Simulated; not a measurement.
Neutral hassium, 108 electrons, occupied as [Rn] 5f14 6d6 7s2. Method: scalar-relativistic Kohn-Sham, exchange-only PBE, spin-polarised, spherical densities, point nucleus; open shells are filled with parallel spins first (spin-orbit coupling, left out, can overturn this in heavy ions); computed with a radial shooting solver on a logarithmic mesh with Libxc functionals.

Normalised radial functions P(r) = r R(r), r in bohr:

```
   r/bohr * 7s down, o 6d down (the largest magnitude, 0.732, reaches the edge; | marks zero, & curves that meet)
0.0007464                             o*
 0.001028                             o*
 0.001404                             o *
 0.001934                             o *
 0.002642                             o *
 0.003638                             o *
 0.004971                             o *
 0.006845                             o*
 0.009352                             o*
  0.01288                            *o
  0.01759                           * |o
  0.02423                          *  | o
   0.0331                          *  |  o
  0.04558                             *    o
  0.06227                             |  *  o
  0.08576                             |   * o
   0.1172                             |&
   0.1613                       o *   |
   0.2204                    o    *   |
   0.3035                           o |   *
   0.4147                             |      * o
   0.5711                           * |           o
   0.7802                  *         o|
    1.074           o           *     |
    1.468  o                          |          *
    2.021    o                        |                      *
    2.762           o                 |                      *
    3.803                   o         |               *
    5.195                        o    |       *
    7.155                           o |  *
    9.775                            o|*
```

7s down: eigenvalue -5.789 eV, 6 radial nodes at r = 0.0110, 0.0477, 0.124, 0.268, 0.549, 1.21 bohr, <r> = 2.94 bohr, 90 % of the charge inside 4.42 bohr. 6d down: eigenvalue -2.754 eV, 3 radial nodes at r = 0.124, 0.320, 0.767 bohr, <r> = 2.22 bohr, 90 % of the charge inside 3.59 bohr.

Timing: the calculation behind this needed 0.56 s of wall time on one thread (processor not recorded).
